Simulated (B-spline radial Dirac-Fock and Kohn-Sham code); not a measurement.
Method: Dirac-Fock orbitals of the configuration average with a finite nucleus. Computed with a radial B-spline solver.

**Question.** This computed X-ray form factor belongs to an atom or ion in its tabulated ground configuration. Which?

```
sin θ/λ (Å⁻¹)     f₀
         0.05  9.000
         0.14  8.997
         0.17  8.995
         0.22  8.991
         0.28  8.986
         0.71  8.911
         1.84  8.423
         2.96  7.613
         3.76  6.912
```

**Answer.** U⁸³⁺, with 9 electrons in [He] 2s2 2p5. f₀ tends to the number of electrons as s goes to zero, which the first rows give only roughly, and the rate of fall reflects the nuclear charge, 92.

**Question.** This computed X-ray form factor belongs to an atom or ion in its tabulated ground configuration. Which?

```
sin θ/λ (Å⁻¹)      f₀
          0.1  20.985
         0.15  20.966
         0.19  20.945
         0.28  20.881
         0.42  20.734
         1.15  19.125
         1.41  18.277
         1.73  17.105
         5.84   6.229
```

**Answer.** No⁸¹⁺, with 21 electrons in [Ar] 3d3. f₀ tends to the number of electrons as s goes to zero, which the first rows give only roughly, and the rate of fall reflects the nuclear charge, 102.

**Question.** This computed X-ray form factor belongs to an atom or ion in its tabulated ground configuration. Which?

```
sin θ/λ (Å⁻¹)      f₀
          0.1  69.132
          0.2  66.659
          0.4  58.443
         0.45  56.057
          0.5  53.650
          0.7  44.552
            1  33.991
            2  16.870
            3  11.780
```

**Answer.** Ac¹⁹⁺, with 70 electrons in [Xe] 4f14 5d2. f₀ tends to the number of electrons as s goes to zero, which the first rows give only roughly, and the rate of fall reflects the nuclear charge, 89.

**Question.** This computed X-ray form factor belongs to an atom or ion in its tabulated ground configuration. Which?

| sin θ/λ (Å⁻¹) | f₀ |
| --- | --- |
| 0.09 | 67.764 |
| 0.11 | 66.760 |
| 0.13 | 65.630 |
| 0.29 | 54.759 |
| 0.66 | 35.013 |
| 0.8 | 30.003 |
| 0.98 | 24.948 |
| 1.8 | 14.727 |
| 4.95 | 4.543 |

**Answer.** Hf²⁺, with 70 electrons in [Xe] 4f14 5d2. f₀ tends to the number of electrons as s goes to zero, which the first rows give only roughly, and the rate of fall reflects the nuclear charge, 72.
